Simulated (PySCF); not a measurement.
Compound: cis-Ti(SMe2)2F4, C₄H₁₂F₄S₂Ti (singlet state).
Cartesian coordinates in Å at the PBE0-D3(BJ)/def2-SVP level; atoms count from 1:
```
atom  x, y, z in Å
Ti1   -0.7342    0.0228   -0.7212
S2    -0.6550   -0.0321    1.9719
C3    -1.7586   -1.4314    2.2422
C4    -1.7535    1.3565    2.3046
H5    -2.6663   -1.3062    1.6354
H6    -2.0029   -1.5318    3.3085
H7    -1.2161   -2.3180    1.8905
H8    -2.6602    1.2644    1.6904
H9    -2.0025    1.4064    3.3730
H10   -1.2072    2.2576    1.9991
F11   -0.5285    0.0469   -2.4675
S12    1.9620   -0.0042   -0.6632
C13    2.2762    1.4154   -1.7275
C14    2.2428   -1.3729   -1.8010
H15    1.6605    1.3400   -2.6345
H16    3.3440    1.4836   -1.9769
H17    1.9634    2.2985   -1.1563
H18    1.6299   -1.2342   -2.7027
H19    3.3088   -1.4548   -2.0538
H20    1.9048   -2.2765   -1.2783
F21   -2.4789    0.0322   -0.4993
F22   -0.3743    1.7347   -0.3470
F23   -0.3971   -1.7073   -0.4080
```

The closed-shell ground state was solved at several levels (PySCF, density fitting, gas phase, non-relativistic).

```csv
level,basis functions,HOMO (eV),LUMO (eV),gap (eV),dipole (D)
B3LYP/pcSseg-1 (pcSseg-2 on Ti),317,-7.27,-2.41,4.86,2.70
PBE/pcSseg-1 (pcSseg-2 on Ti),317,-6.19,-2.99,3.20,2.50
PBE0/pcSseg-1 (pcSseg-2 on Ti),317,-7.52,-2.10,5.42,2.62
```

Question: What might CAM-B3LYP/def2-SVPD (356 basis functions) give for the same quantities?

Answer: HOMO -8.80 eV, LUMO -1.18 eV, gap 7.62 eV, dipole 2.75 D.

Question: Over all these levels, which gives the widest orbital gap and which the narrowest?

Answer: CAM-B3LYP/def2-SVPD (range-separated hybrid) has the widest, 7.62 eV, and PBE/pcSseg-1 (pcSseg-2 on Ti) (GGA) the narrowest, 3.20 eV. Functional and basis both differ between the two, so the spread mixes both effects.

Question: In the pcSseg-1 (pcSseg-2 on Ti) basis, how does the gap go with the fixed share of exact exchange?

Answer: PBE (0 %) 3.20 eV; B3LYP (20 %) 4.86 eV; PBE0 (25 %) 5.42 eV. Each rise in the share widens the gap here.

Question: How far do the dipole and the HOMO energy spread over the levels?

Answer: The dipole runs from 2.50 to 2.75 D (mean 2.64 D) and the HOMO from -8.80 to -6.19 eV.

Wall time of the runs with 23 atoms in the input: B3LYP/pcSseg-1 Ti:pcSseg-2 NMR shielding, 45 s; PBE/pcSseg-1 Ti:pcSseg-2 NMR shielding, 51 s; PBE0/pcSseg-1 Ti:pcSseg-2 NMR shielding, 65 s; TDDFT CAM-B3LYP/def2-SVPD, 2.1 min. They ran on 2 threads of Intel Xeon 6975P-C. This isn't a like-for-like benchmark. The hosts were shared with other jobs, which can slow a run.
